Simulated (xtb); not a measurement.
xtb input (GFN2-xTB):

```bash
xtb mol.xyz --gfn 2 --ohess tight --chrg 0 --uhf 1
```
mol.xyz:
```
3

C      0.38151974     0.06725198    -0.35647694
O      0.32538429     0.07814462     0.93562748
H     -0.68324670    -0.17213371    -0.56637173
```

Output:

```
           -------------------------------------------------
          |                Calculation Setup                |
           -------------------------------------------------

           -------------------------------------------------
          |                 G F N 2 - x T B                 |
           -------------------------------------------------

        Reference                      10.1021/acs.jctc.8b01176
      * Hamiltonian:
        H0-scaling (s, p, d)           1.850000    2.230000    2.230000
        zeta-weighting                 0.500000
      * Dispersion:
        s8                             2.700000
        a1                             0.520000
        a2                             5.000000
        s9                             5.000000
      * Repulsion:
        kExp                           1.500000    1.000000
        rExp                           1.000000
      * Coulomb:
        alpha                          2.000000
        third order                    shell-resolved
        anisotropic                    true
        a3                             3.000000
        a5                             4.000000
        cn-shift                       1.200000
        cn-exp                         4.000000
        max-rad                        5.000000

          ...................................................
          :                      SETUP                      :
          :.................................................:
          :  # basis functions                   9          :
          :  # atomic orbitals                   9          :
          :  # shells                            5          :
          :  # electrons                        11          :
          :  max. iterations                   250          :
          :  Hamiltonian                  GFN2-xTB          :
          :  restarted?                      false          :
          :  GBSA solvation                  false          :
          :  PC potential                    false          :
          :  electronic temp.          300.0000000     K    :
          :  accuracy                    1.0000000          :
          :  -> integral cutoff          0.2500000E+02      :
          :  -> integral neglect         0.1000000E-07      :
          :  -> SCF convergence          0.1000000E-05 Eh   :
          :  -> wf. convergence          0.1000000E-03 e    :
          :  Broyden damping             0.4000000          :
          :  net charge                          0          :
          :  unpaired electrons                  1          :
          ...................................................

 iter      E             dE          RMSdq      gap      omega  full diag
   1     -6.5877349 -0.658773E+01  0.753E+00    1.82       0.0  T
   2     -6.5893912 -0.165632E-02  0.405E+00    1.65       1.0  T
   3     -6.5689938  0.203974E-01  0.353E+00    1.80       1.0  T
   4     -6.5940316 -0.250378E-01  0.301E-01    1.66       1.0  T
   5     -6.5940850 -0.533891E-04  0.203E-01    1.69       1.0  T
   6     -6.5941580 -0.730056E-04  0.101E-01    1.68       1.0  T
[...]
 q only:       -0.209      -0.055      -0.482
   full:       -0.434      -0.105      -0.482       1.670
molecular quadrupole (traceless):
                xx          xy          yy          xz          yz          zz
 q only:        0.238       0.010       0.204      -0.244      -0.051      -0.442
  q+dip:        0.692       0.139       0.165       0.107       0.021      -0.856
   full:        0.414      -0.150       1.108      -0.144      -0.065      -1.522

           -------------------------------------------------
          |                Geometry Summary                 |
Molecule has the following symmetry elements: (sigma)
It seems to be the Cs point group
           -------------------------------------------------

      molecular mass/u    :       29.0180816
   center of mass at/Å    :        0.3330100       0.0703344       0.4093237
  moments of inertia/u·Å² :        0.6204582E+00   0.1142198E+02   0.1204244E+02
rotational constants/cm⁻¹ :        0.2716965E+02   0.1475894E+01   0.1399852E+01

 * 1 selected distances

     #   Z          #   Z                                           value/Å
     1   6 C        2   8 O                                       1.1800498 (max)

 * 1 distinct bonds (by element types)

   Z      Z             #   av. dist./Å        max./Å        min./Å
   6 C    8 O           1     1.1800498     1.1800498     1.1800498

           -------------------------------------------------
          |               Frequency Printout                |
           -------------------------------------------------
 projected vibrational frequencies (cm⁻¹)
eigval :       -0.00    -0.00    -0.00     0.00     0.00     0.00
eigval :     1045.32  1947.37  2754.80
 reduced masses (amu)
   1: 10.35   2: 14.69   3: 15.19   4: 12.71   5:  7.54   6:  7.63   7:  3.63   8: 13.56
   9:  1.75
 IR intensities (km·mol⁻¹)
   1: 11.25   2:  0.25   3:  1.27   4:  0.08   5: 23.14   6: 20.80   7: 35.34   8: 76.76
   9: 51.06
 Raman intensities (Ä⁴*amu⁻¹)
   1:  0.00   2:  0.00   3:  0.00   4:  0.00   5:  0.00   6:  0.00   7:  0.00   8:  0.00
   9:  0.00
 output can be read by thermo (or use thermo option).
 writing <g98.out> molden fake output.
 recommended (thermochemical) frequency scaling factor: 1.0
           -------------------------------------------------
          |             Thermodynamic Functions             |
           -------------------------------------------------

cs  symmetry found (for desy threshold:  0.10E+00) used in thermo

          ...................................................
          :                      SETUP                      :
          :.................................................:
          :  # frequencies                           3      :
          :  # imaginary freq.                       0      :
          :  linear?                             false      :
          :  only rotor calc.                    false      :
          :  symmetry                               cs      :
          :  rotational number                       1      :
          :  scaling factor                  1.0000000      :
          :  rotor cutoff                   50.0000000 cm⁻¹ :
          :  imag. cutoff                  -20.0000000 cm⁻¹ :
          :.................................................:

    mode    ω/cm⁻¹     T·S(HO)/kcal·mol⁻¹    T·S(FR)/kcal·mol⁻¹   T·S(vib)
   ------------------------------------------------------------------------
   ------------------------------------------------------------------------

   temp. (K)  partition function   enthalpy   heat capacity  entropy
                                   cal/mol     cal/K/mol   cal/K/mol   J/K/mol
 298.15  VIB   1.01                   19.864      0.345      0.080
         ROT   706.                  888.752      2.981     16.016
         INT   710.                  908.616      3.326     16.095
         TR   0.151E+27             1481.254      4.968     36.014
         TOT                        2389.8703     8.2944    52.1091   218.0243

       T/K    H(0)-H(T)+PV         H(T)/Eh          T*S/Eh         G(T)/Eh
   ------------------------------------------------------------------------
    298.15    0.380850E-02    0.169023E-01    0.247587E-01   -0.785644E-02
   ------------------------------------------------------------------------

         :::::::::::::::::::::::::::::::::::::::::::::::::::::
         ::                  THERMODYNAMIC                  ::
         :::::::::::::::::::::::::::::::::::::::::::::::::::::
         :: total free energy          -6.603011540312 Eh   ::
         ::.................................................::
         :: total energy               -6.595155101715 Eh   ::
         :: zero point energy           0.013093753344 Eh   ::
Note: The following floating-point exceptions are signalling: IEEE_DENORMAL
normal termination of xtb
         :: G(RRHO) w/o ZPVE           -0.020950191941 Eh   ::
         :: G(RRHO) contrib.           -0.007856438597 Eh   ::
         :::::::::::::::::::::::::::::::::::::::::::::::::::::

optimized geometry written to: xtbopt.xyz

           -------------------------------------------------
          | TOTAL ENERGY               -6.595155101715 Eh   |
          | TOTAL ENTHALPY             -6.578252847669 Eh   |
          | TOTAL FREE ENERGY          -6.603011540312 Eh   |
          | GRADIENT NORM               0.000113402024 Eh/α |
          | HOMO-LUMO GAP               1.374171866434 eV   |
           -------------------------------------------------

------------------------------------------------------------------------
------------------------------------------------------------------------
 total:
 SCF:
 ANC optimizer:
 analytical hessian:
```
